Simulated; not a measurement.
CH4AlF2N (`C[NH][Al]([F])[F]`). The species carries charge 0 and has multiplicity 1.

```xyz
9

C    -0.397    1.206    0.230
N    -0.256   -0.219    0.461
Al    0.614   -1.382   -0.509
F     0.658   -2.966   -0.081
F     1.402   -0.906   -1.868
H     0.020    1.800    1.052
H    -1.444    1.501    0.099
H     0.137    1.491   -0.678
H    -0.736   -0.525    1.293
```

Task: List the harmonic frequencies (cm⁻¹, unscaled) at PBE0-D4/def2-TZVP. (Best estimate.)

Result: The calculation gave: 117, 123, 155, 234, 285, 329, 511, 650, 871, 929, 1091, 1145, 1162, 1403, 1464, 1489, 1517, 3018, 3067, 3119, 3619.

Task: Is this a minimum?

Result: Yes, all 21 modes are real.

Task: Give the ideal-gas thermochemistry at 298.15 K and 1 bar (rigid rotor, harmonic oscillator; point group Cs, symmetry number 1).

Result: Zero-point energy 157.3 kJ/mol; H(298) − E = 177.5 kJ/mol; entropy 339.9 J/(mol·K), of which translation 165.7, rotation 111.8, vibration 62.4; G(298) − E = 76.1 kJ/mol.

Wall-clock times of runs on this molecule (9 atoms): PBE0-D4/def2-TZVP relaxation, 49 s; PBE0-D4/def2-TZVP vibrational analysis, 3.8 min. They ran on 2 threads (processor not recorded). The program was a development build.
